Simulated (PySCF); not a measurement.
C7H15B.
Bonds: C1–C2, C2–B3, B3–C4, C4–C5, C5–C6, C6–C7, C7–C8, B3–C8. Hydrogens: H9, H10, H11 on C1; H12, H13 on C2; H14, H15 on C4; H16, H17 on C5; H18, H19 on C6; H20, H21 on C7; H22, H23 on C8.

NICS is the negative of the GIAO shielding at a point without a nucleus: at the ring centre (0) and 1 Å above and below it (1); zz is the component along the ring normal. Level: GIAO PBE0/pcSseg-1 (PySCF, non-relativistic, gas phase) on the PBE0-D3(BJ)/def2-SVP geometry, one conformer.

Ring bond lengths (Å), with Mayer bond orders in brackets: B3–C4 1.575 (0.99), C4–C5 1.529 (1.05), C5–C6 1.526 (1.03), C6–C7 1.525 (1.04), C7–C8 1.530 (1.05), C8–B3 1.575 (0.99).

Task: What do the NICS probes read (ppm)?

Result: 
| ring | type | NICS(0) | NICS(1), two faces | NICS(1)zz, two faces | rms pucker (Å) | centre to ring atoms, mean (Å) |
| --- | --- | --- | --- | --- | --- | --- |
| B3–C4–C5–C6–C7–C8 | 6-membered ring with B; formal bonds all single | 1.6 | -1.6 / -0.7 | 3.7 / 3.3 | 0.20 | 1.51 |

Task: What do they say, and how far can they be read as aromaticity?

Result: 
- B3–C4–C5–C6–C7–C8: mean NICS(1)zz 3.5 ppm, deshielded. C4, C5, C6, C7, C8 have four or more neighbours, so the value isn't read as a sign of a π ring current.

Task: List the ring angles and the Hirshfeld charges of the ring atoms.

Result: 
- B3–C4–C5–C6–C7–C8: B3 117.8° (+0.195 e), C4 115.7° (-0.141 e), C5 112.2° (-0.068 e), C6 112.1° (-0.068 e), C7 112.6° (-0.067 e), C8 115.5° (-0.140 e); sum 686.0° against 720° for a flat convex ring.

Task: How shielded are the nuclei of the rings and their hydrogens (means over atoms taken as equivalent)?

Result: 
| atoms | environment | σ isotropic (ppm) | principal values of the symmetric part, first atom (ppm) |
| --- | --- | --- | --- |
| B3 | three-coordinate boron | 15.1 | -42.5, -31.9, 119.8 |
| C4 (×2) | sp3 carbon bound to boron | 156.7 | 136.5, 155.4, 172.6 |
| C5 (×2) | ring CH2 carbon | 157.9 | 149.8, 154.7, 168.7 |
| C6 | ring CH2 carbon | 154.3 | 150.2, 155.8, 156.8 |
| H14 (×4) | methylene hydrogen | 30.12 | 26.4, 30.0, 35.5 |
| H16 (×4) | methylene hydrogen | 29.74 | 24.1, 28.0, 36.3 |
| H18 (×2) | methylene hydrogen | 29.80 | 24.7, 27.8, 36.3 |

Task: How do the values depend on the level or the medium?

Result: 
```json
{"level": "PBE0/pcSseg-1, gas", "NICS(0), B3–C4–C5–C6–C7–C8": "1.6", "mean NICS(1)zz, B3–C4–C5–C6–C7–C8": "3.5"}
{"level": "wB97X-D/pcSseg-1, gas", "NICS(0), B3–C4–C5–C6–C7–C8": "1.5", "mean NICS(1)zz, B3–C4–C5–C6–C7–C8": "3.4"}
```

The geometry is the same throughout.

Wall times with 23 atoms in the input: wB97X-D/pcSseg-1 NMR shielding, 69 s; PBE0/pcSseg-1 NMR shielding, 76 s. They ran on one thread of Intel Xeon at 2.7 GHz. This isn't a like-for-like benchmark. The hosts were shared with other jobs, which can slow a run.
